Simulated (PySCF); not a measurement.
# SiGeH5NO

The system: SiGeH5NO, a silylene (divalent Si1, bonded to 1 N + 1 O); neutral, singlet. The structure, one conformer, was relaxed in the gas phase by PBE0-D3(BJ)/def2-SVP. No frequency run checks that it is a minimum.

SMILES: N[Si][O][GeH3]

```xyz
9

Si    1.346   -0.895   -1.209
O     0.837    0.626   -0.740
Ge   -0.360    1.447    0.290
N     0.274   -1.931   -0.335
H    -0.151    1.002    1.751
H    -0.122    2.954    0.130
H    -1.776    1.054   -0.180
H     0.350   -2.939   -0.427
H    -0.475   -1.675    0.304
```
Atom numbers follow the order of the file, from 1.

Shieldings: GIAO PBE0/pcSseg-2. Shifts are against computed references at the same level: H TMS (σ 31.24 ppm), Si TMS (σ 341.3 ppm). Core levels by delta-SCF with SCAN, pcX-2 on the ionised atom and pcseg-1 elsewhere, spin-free X2C (2p3/2 is the spin-free 2p value less a third of a first-order spin-orbit splitting); from the vacuum level, for chosen atoms.

(1) Give the shieldings and core levels atom by atom.

(2) By CAM-B3LYP/def2-SVPD (TDDFT singlets, Tamm-Dancoff triplets, ionisation by delta-SCF), where does absorption start, and what does vertical ionisation take?

## Answers

(1) 
```tsv
atoms	bonded to	σ (ppm)	δ (ppm)	core level (eV)
Si1	1 N + 1 O	242.2	99.1	2p3/2 106.98
O2	1 Ge + 1 Si	211.3	-	1s 537.17
Ge3	1 O + 3 H	1456.9	-	-
N4	1 Si + 2 H	139.0	-	1s 404.70
H5 H6 H7	1 Ge	26.06	5.18	-
H8	1 N	27.74	3.50	-
H9	1 N	27.58	3.67	-
```

Values are those of this one static structure, with the three H of a rotating XH3 group averaged; atoms that internal rotation interchanges would show their mean in an NMR spectrum.

(2) The lowest singlet lies at 5.17 eV (f 0.102), the strongest of the first 6 at 6.18 eV (f 0.197), the lowest triplet at 3.16 eV; vertical ionisation takes 8.91 eV.

Shieldings and excitations lack spin-orbit coupling, which matters at and next to atoms heavier than Zn.

Run times: 3 timed runs behind this (inputs of 9 atoms) took 12 to 32 s of wall time each, on one thread of Arm Neoverse V1. Of these: TDDFT CAM-B3LYP/def2-SVPD, 23 s; PBE0/pcSseg-2 NMR shielding, 32 s. The times give a sense of scale, and aren't a controlled comparison. The hosts were shared, so the times are rough.
